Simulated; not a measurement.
A set of 12 reactions (group exchange), with CCSD(T)/CBS values in kJ/mol:

| reaction | ΔE |
| --- | --- |
| `O/[C]([GaH2])=N/[SiH3]` + `C=N[SiH2]Cl` → `C=N[SiH]([SiH3])Cl` + `N=[C](O)[GaH2]` | 63.5 |
| `BC(Cl)BO` + `C/C=N/C` → `C/N=C(\C)BO` + `BCCl` | 35.6 |
| `[SnH3][CH]1C[SiH2]1` + `[OH][GeH3]` → `[OH][GeH2][SnH3]` + `C1C[SiH2]1` | -45.3 |
| `[SbH2][TeH]` + `CBC` → `CB[CH2][SbH2]` + H₂Te | 70.3 |
| `[AlH2][NH][SiH2]Cl` + `CCCOC` → `CO[CH2][AlH2]` + `CCN[SiH2]Cl` | 170.5 |
| `C[SiH](N)Cl` + `C#[C][GeH3]` → `C[SiH](Cl)[GeH3]` + `C#CN` | 130.5 |
| `BC([SiH3])[SiH2]Cl` + `[AlH2][CH2][SiH3]` → `[SiH3][CH2][AlH][SiH2]Cl` + `BC[SiH3]` | 20.6 |
| `C[Se]B(Cl)Cl` + CH₃NH₂ → `C[Se]CN` + `ClBCl` | 98.1 |
| `[SbH2][TeH]` + `C[SiH3]` → `C[SiH2][TeH]` + `[SbH3]` | 18.5 |
| `O=C([SeH])O[SiH3]` + `CC` → `CC[SeH]` + `O=CO[SiH3]` | 18.0 |
| `N[SiH]([SiH3])Cl` + `NC1=NCC1` → `N[SiH2][SiH](N)Cl` + `C1=NCC1` | -45.1 |
| `[TeH]B1CS1` + `CCl` → `ClC[TeH]` + `B1CS1` | 108.3 |

Gas-phase electronic energies from the program, PBE0-D4/def2-TZVP geometries. CCSD(T)/CBS is the MP2 limit (def2-TZVPP, def2-QZVPP) plus CCSD(T) − MP2 in def2-TZVPP, frozen cores. This one scheme is used for every species. Double bonds are as drawn, so ΔE can hold a change between cis and trans. Functionals use def2-TZVPP. B3LYP here is the variant with VWN-RPA as its local correlation; programs differ in this. def2 core potentials past Kr. For Ga, Ge, Sb, Se, Sn, Te outer-core shells are correlated without core-valence functions, which leaves a few kJ/mol of doubt a bond. Scalar relativity is left out up to krypton. One conformer a species, not always the lowest. Close contacts that the SMILES don't draw, and that count in the energies: Cl···Al 2.50 Å in `[SiH3][CH2][AlH][SiH2]Cl`.

Task: Give the mean, mean absolute and largest difference (level minus CCSD(T)/CBS, kJ/mol) for: r2SCAN-D4, B3LYP-D4, ωB97X-V, ωB97M-V, B2PLYP, PBE, B3LYP, SCS-MP2/def2-TZVPP, CCSD/def2-TZVPP, CCSD(T)/def2-TZVPP, HF/def2-QZVPP, MP2/def2-QZVPP, MP2/CBS(def2), CCSD/CBS(def2). (Best estimate.)

Result: the program gave:
```json
{"level": "r2SCAN-D4", "mean": "-0.1", "mean absolute": "7.6", "largest": "-18.4"}
{"level": "B3LYP-D4", "mean": "-2.1", "mean absolute": "7.2", "largest": "-18.6"}
{"level": "ωB97X-V", "mean": "-1.9", "mean absolute": "4.9", "largest": "-12.6"}
{"level": "ωB97M-V", "mean": "-1.3", "mean absolute": "3.9", "largest": "-7.2"}
{"level": "B2PLYP", "mean": "0.3", "mean absolute": "3.7", "largest": "8.0"}
{"level": "PBE", "mean": "-5.3", "mean absolute": "13.7", "largest": "-37.0"}
{"level": "B3LYP", "mean": "-2.0", "mean absolute": "9.0", "largest": "-17.3"}
{"level": "SCS-MP2/def2-TZVPP", "mean": "2.5", "mean absolute": "4.3", "largest": "11.7"}
{"level": "CCSD/def2-TZVPP", "mean": "-0.6", "mean absolute": "2.6", "largest": "-6.4"}
{"level": "CCSD(T)/def2-TZVPP", "mean": "-0.6", "mean absolute": "2.9", "largest": "-10.6"}
{"level": "HF/def2-QZVPP", "mean": "4.0", "mean absolute": "8.6", "largest": "26.5"}
{"level": "MP2/def2-QZVPP", "mean": "4.1", "mean absolute": "4.3", "largest": "8.7"}
{"level": "MP2/CBS(def2)", "mean": "4.2", "mean absolute": "4.3", "largest": "8.2"}
{"level": "CCSD/CBS(def2)", "mean": "0.0", "mean absolute": "1.5", "largest": "4.5"}
```

The largest T1 diagnostic in the set is 0.016, for `B1CS1` (customary mark 0.02).

CCSD(T)/CBS is a level of theory with its own doubt, and the functionals carry their triple-zeta basis error, so these figures describe this set and don't rank the functionals.

Wall times of runs on species here (3 to 15 atoms): PBE0-D4/def2-TZVPP single point (47 runs), 0.25 to 6.5 s each on 2 to 4 threads; r2SCAN-D4/def2-TZVPP single point (47 runs), 0.6 to 9.5 s each on 2 to 4 threads; B97M-V/def2-TZVPP single point (37 runs), 0.9 to 75 s each on 2 to 4 threads; MP2/def2-QZVPP single point (38 runs), 4.9 to 54 s each on 2 to 4 threads; CCSD(T)/def2-QZVPP single point (8 runs), 3 s to 8.2 min each on 2 to 4 threads, plus one NVIDIA H100 GPU for one of the runs; PBE0-D4/def2-TZVP vibrational analysis (37 runs), 1.5 s to 4 min each on 2 to 4 threads, plus one NVIDIA H100 GPU for one of the runs. They ran on various AMD EPYC, Arm Neoverse and Intel Xeon processors (where recorded). Some hosts and some GPUs were shared with other jobs. The program was a development build.
